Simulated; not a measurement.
`CN1BC1F` + H₂ → `CN1BC1` + H–F at 600 K and 1 bar (hydrogenolysis of a C–F bond).

Calculated with an electronic-structure code (gas phase, PBE0-D4/def2-TZVP geometries, no zero-point term in ΔE). CBS: MP2 limit from def2 TZ/QZ plus the TZ coupled-cluster correction, frozen cores. This one scheme is used for every species.

```csv
species,CCSD(T)/CBS energy (Eh),H − E (kJ/mol),S (J/(mol·K))
`CN1BC1F`,-258.36641,249.0,384.7
H₂,-1.17544,43.9,150.8
`CN1BC1`,-159.17491,263.3,358.3
H–F,-100.39570,42.3,194.0
```

H − E and S are ideal-gas, rigid-rotor, harmonic terms from PBE0-D4/def2-TZVP, for one conformer and one mirror image of each species. For small species the MP2-based limit differs from directly extrapolated CCSD(T) by up to some mEh (0.8 for H₂); such offsets cancel only in part. 1 Eh = 2625.50 kJ/mol, R = 8.31446 J/(mol·K).

Question: By hand: ΔE, ΔH, ΔS and ΔG.

Answer: ΔE = (-159.17491) + (-100.39570) − (-258.36641) − (-1.17544) = -0.02876 Eh = -75.5 kJ/mol. Δ(H − E) = 263.3 + 42.3 − 249.0 − 43.9 = 12.7, so ΔH = -62.8 kJ/mol. ΔS = 358.3 + 194.0 − 384.7 − 150.8 = 16.8 J/(mol·K). ΔG = -62.8 − 600 × (16.8)/1000 = -72.9 kJ/mol.

Question: By hand: the equilibrium constant, and the temperature at which ΔG would vanish if ΔH and ΔS stayed fixed.

Answer: log₁₀ K = −ΔG/(RT ln 10) = 6.3. ΔH and −TΔS have one sign here, so there is no such temperature.

ΔH outweighs TΔS. A doubt of 5 kJ/mol in ΔE shifts log₁₀ K by 0.4 here. Other conformers and mirror images would add mixing entropy, several J/(mol·K) or more a flexible species. These are equilibria of isolated gas molecules and say nothing of rates. Largest T1 diagnostic: 0.013 (customary marks: 0.02 for closed shells, 0.045 for open ones).

Wall times of runs on species here (2 to 10 atoms): PBE0-D4/def2-TZVP relaxation (4 runs), 0.15 to 82 s each; PBE0-D4/def2-TZVP vibrational analysis (4 runs), 0.15 s to 9.2 min each. They ran on 2 threads of AMD EPYC or Arm Neoverse V2 (where recorded). Some hosts were shared, and the program was a development build.
